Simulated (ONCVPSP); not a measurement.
# Pseudopotential generation for At: ONCV, PBE, scalar-relativistic.

At, optimised norm-conserving Vanderbilt (ONCV), made with ONCVPSP 4.0.1 (PBE, scalar-relativistic). Core [Kr] 4d10 4f14, reference 5s2 5p6 5d10 6s2 6p5. Waves: 5s+6s: rc 1.25 bohr, ncon 4, nbas 8, qcut 8.8 1/bohr, 2 projectors; 5p+6p: rc 1.60 bohr, ncon 4, nbas 7, qcut 8.2 1/bohr, 2 projectors; 5d: rc 1.75 bohr, ncon 4, nbas 9, qcut 7.5 1/bohr, 2 projectors, debl 0.6 Ha. Local part: polynomial inside 1.15 bohr (lpopt 5, dvloc0 -1 Ha). Core correction: polynomial model core, fcfact 0.3.

In the d channel the program set the typed energies aside and used -1.456, 0.250 Ha.

* Cutoffs needed: 35 Ha and 54 Ha (the cutoffs (Ha) at which the residual kinetic energy of the hardest occupied pseudo-wave falls to 1 and 0.1 mHa per electron)
* Ghost test: no bound ghost flagged; GHOST(+) flagged for s at 274.7 eV
* Largest excitation error: -351 meV (all-electron minus pseudo) for 5s2 5p5 5d10 6s2 6p5, out of 4 test configurations
* rms error of d²Exc/dni dnj: 4.72 mHa without and 1.27 mHa with the model core

Cost: the ONCVPSP run behind this needed 5.9 s of wall time on one thread (processor not recorded).
